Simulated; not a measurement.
Results of a calculation; reference values are marked as such.
Po+, 83 electrons, occupied as [Hg] 6p3 (the NIST ground configuration). Level of theory: scalar-relativistic Kohn-Sham, PBEsol, spin-polarised, spherical densities, finite nucleus; open shells are filled with parallel spins first (spin-orbit coupling, left out, can overturn this in heavy ions); Fermi nuclear charge, rms radius 5.5628 fm (a radial shooting solver on a logarithmic mesh with Libxc functionals).

Normalised radial functions P(r) = r R(r), r in bohr:

```
   r/bohr * 6p up (the largest magnitude, 0.689, reaches the edge; | marks zero)
 0.002352                             *
 0.003187                             *
  0.00432                             *
 0.005854                             |*
 0.007934                             |*
  0.01075                             | *
  0.01457                             | *
  0.01975                             |  *
  0.02677                             |   *
  0.03628                             |   *
  0.04916                             |  *
  0.06663                             *
  0.08958                         *   |
   0.1214                       *     |
   0.1645                          *  |
    0.223                             |   *
   0.3022                             |       *
   0.4096                             |   *
   0.5551                     *       |
   0.7523                *            |
     1.02                         *   |
    1.382                             |            *
    1.873                             |                         *
    2.538                             |                          *
     3.44                             |                 *
    4.662                             |       *
    6.318                             | *
    8.563                             *
```

6p up: eigenvalue -13.807 eV, 4 radial nodes at r = 0.0671, 0.192, 0.454, 1.11 bohr, <r> = 2.60 bohr, 90 % of the charge inside 3.80 bohr.

Timing: the run behind this took 0.28 s of wall time on one thread (processor not recorded).
